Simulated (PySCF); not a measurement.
Ga2(mu-H)2(H)4 (Ga₂H₆), SMILES [GaH3].[GaH3] (of the two monomers; the molecule is their bridged dimer), neutral, multiplicity 1.

The structure is a stationary point at r2SCAN-D4/def2-TZVP. The isomer is the one that the SMILES or the coordinates give; other isomers of the formula were not compared.

The numbers are results of r2SCAN-D4/def2-TZVP (PySCF 2.14.0), not measurements.

Frequencies are harmonic and unscaled.

```tsv
mode	ν (cm⁻¹)	IR (km/mol)	moving atoms (share of kinetic energy)
1	209	5.7	H 100 %
2	233	0.0	Ga 98 %
3	424	0.0	H 93 %
4	463	0.0	H 100 %
5	480	0.0	H 93 %
6	650	117.4	H 98 %
7	674	483.7	H 97 %
8	732	0.0	H 99 %
9	760	0.0	H 100 %
10	761	120.6	H 98 %
11	1293	202.4	H 98 %
12	1350	0.0	H 100 %
13	1352	880.7	H 99 %
14	1535	0.0	H 100 %
15	2020	128.6	H 100 %
16	2025	0.0	H 100 %
17	2036	0.0	H 98 %
18	2043	353.2	H 98 %
```
